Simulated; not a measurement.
Basis sets compared for WSMe4 (C₄H₁₂SW). Total charge 0; singlet. Geometry PBE0-D4/def2-SVP. The program on 4 threads of INTEL XEON PLATINUM 8581C on a shared host; times are rough, and most runs start from earlier orbitals.

```xyz
18

W     0.593    0.232   -0.213
S     2.476    0.968   -0.891
C    -0.435   -0.846   -1.750
H    -0.591   -0.190   -2.621
H    -1.412   -1.217   -1.400
H     0.176   -1.700   -2.081
C    -0.980    1.641   -0.558
H    -1.950    1.262   -0.199
H    -1.056    1.861   -1.635
H    -0.750    2.587   -0.040
C     0.222    0.762    1.826
H     0.230    1.859    1.935
H     1.023    0.358    2.466
H    -0.748    0.374    2.176
C     0.767   -1.725    0.634
H     1.463   -1.702    1.488
H     1.179   -2.419   -0.115
H    -0.209   -2.105    0.978
```

In the def2 sets W takes a core potential; there is no spin–orbit coupling. B3LYP takes the VWN-RPA correlation.

Binding counts from free atoms (W quintet, S triplet, C triplet, H doublet) in the same basis, without a counterpoise term.

```tsv
level	functions	energy (Eh)	HOMO (eV)	LUMO (eV)	binding per atom (eV)	wall time
PBE-D4/def2-SVP	166	-624.3486	-6.00	-4.16	–	1.6 s
PBE-D4/def2-TZVP	273	-624.6844	-6.12	-4.18	–	2.3 s
B3LYP-D4/def2-TZVP	273	-625.1049	-7.04	-3.40	3.87	3.7 s
PBE0-D4/def2-SVP	166	-624.3518	-7.18	-3.21	–	2.1 s
PBE0-D4/def2-TZVP (with forces)	273	-624.6836	-7.26	-3.17	–	6 s
```

(1) Estimate the rows for PBE-D4/def2-TZVPD, B3LYP-D4/def2-TZVPD, PBE0-D4/def2-TZVPD.

Answers

(1) 
| level | functions | energy (Eh) | HOMO (eV) | LUMO (eV) | binding per atom (eV) | wall time |
| --- | --- | --- | --- | --- | --- | --- |
| PBE-D4/def2-TZVPD | 345 | -624.6859 | -6.13 | -4.19 | – | 3.6 s |
| B3LYP-D4/def2-TZVPD | 345 | -625.1064 | -7.05 | -3.41 | 3.88 | 6.5 s |
| PBE0-D4/def2-TZVPD | 345 | -624.6850 | -7.26 | -3.17 | – | 6 s |

Hardware used for the timed runs behind this: 4 threads of Intel Xeon Platinum 8581C. The machines were shared with other jobs. The program was a development build.
